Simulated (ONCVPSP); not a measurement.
## Rb (Z = 37) ONCV: all-electron and pseudo phase curves

* Element: Rb
* Generator: ONCVPSP 4.0.1
* Type: optimised norm-conserving Vanderbilt (ONCV)
* Functional: LDA (Perdew-Zunger)
* Relativity: scalar-relativistic
* Frozen core: [Ar] 3d10
* Valence charge: 9
* Reference configuration: 4s2 4p6 5s1
* Partial waves: 4s+5s: rc 2.45 bohr, ncon 4, nbas 7, qcut 3.8 1/bohr, 2 projectors; 4p: rc 2.25 bohr, ncon 4, nbas 8, qcut 7.3 1/bohr, 2 projectors, debl 3.9 Ha; d scattering state at 0.02 Ha: rc 2.60 bohr, ncon 5, nbas 9, qcut 3.9 1/bohr, 2 projectors, debl 1.6 Ha; f scattering state at 0.1 Ha: rc 2.40 bohr, ncon 4, nbas 7, qcut 4.7 1/bohr, 2 projectors, debl 3.6 Ha
* Local potential: polynomial inside 2.20 bohr (lpopt 1, dvloc0 3 Ha)
* Core correction: Teter function, fcfact 2.5, rcfact 1.75

The phase is arctan(r·R′/R) of the radial function R(r), unwrapped; energies in Ha, scanned from -3 to 5 Ha. A pole is an energy at which the radial function vanishes at the test radius. The pseudo phase is shifted by a multiple of π to meet the all-electron one at the reference energy, and phase errors are pseudo minus all-electron; the curves can meet again beyond the range given. Levels narrower than the energy grid can be missing from the lists of poles.

| channel | radius (bohr) | reference energy (Ha) | poles, all-electron | poles, pseudo | unbroken range about the reference energy with phases within 0.05 rad | phase error 1 Ha above the reference energy (rad) |
| --- | --- | --- | --- | --- | --- | --- |
| s | 2.49 | -0.09 | -1.02, 2.76 | -1.02, 2.64 | below 3.5 | -0.004 |
| p | 2.28 | -0.59 | -0.12, 4.48 | -0.12, 4.47 | the whole range | +0.000 |
| d | 2.63 | 0.02 | 0.77, 3.96 | 0.77, 4.01 | the whole range | +0.000 |
| f | 2.43 | 0.10 | 2.14 | 2.15 | the whole range | +0.004 |

Phases in the f channel:

```json
{"E (Ha)": "-2.98", "all-electron": "1.388", "pseudo": "1.388"}
{"E (Ha)": "-2.54", "all-electron": "1.373", "pseudo": "1.373"}
{"E (Ha)": "-2.10", "all-electron": "1.355", "pseudo": "1.355"}
{"E (Ha)": "-1.66", "all-electron": "1.330", "pseudo": "1.330"}
{"E (Ha)": "-1.22", "all-electron": "1.296", "pseudo": "1.296"}
{"E (Ha)": "-0.78", "all-electron": "1.244", "pseudo": "1.244"}
{"E (Ha)": "-0.34", "all-electron": "1.157", "pseudo": "1.157"}
{"E (Ha)": "0.10", "all-electron": "0.974", "pseudo": "0.974"}
{"E (Ha)": "0.54", "all-electron": "0.420", "pseudo": "0.421"}
{"E (Ha)": "0.98", "all-electron": "-0.790", "pseudo": "-0.785"}
{"E (Ha)": "1.42", "all-electron": "-1.301", "pseudo": "-1.298"}
{"E (Ha)": "1.86", "all-electron": "-1.492", "pseudo": "-1.488"}
{"E (Ha)": "2.30", "all-electron": "-1.613", "pseudo": "-1.609"}
{"E (Ha)": "2.74", "all-electron": "-1.751", "pseudo": "-1.746"}
{"E (Ha)": "3.18", "all-electron": "-2.103", "pseudo": "-2.094"}
{"E (Ha)": "3.62", "all-electron": "-3.839", "pseudo": "-3.838"}
{"E (Ha)": "4.06", "all-electron": "-4.432", "pseudo": "-4.430"}
{"E (Ha)": "4.50", "all-electron": "-4.573", "pseudo": "-4.568"}
{"E (Ha)": "4.94", "all-electron": "-4.643", "pseudo": "-4.635"}
```

Time and hardware: the ONCVPSP run behind this took 7.7 s of wall time on one thread (processor not recorded).
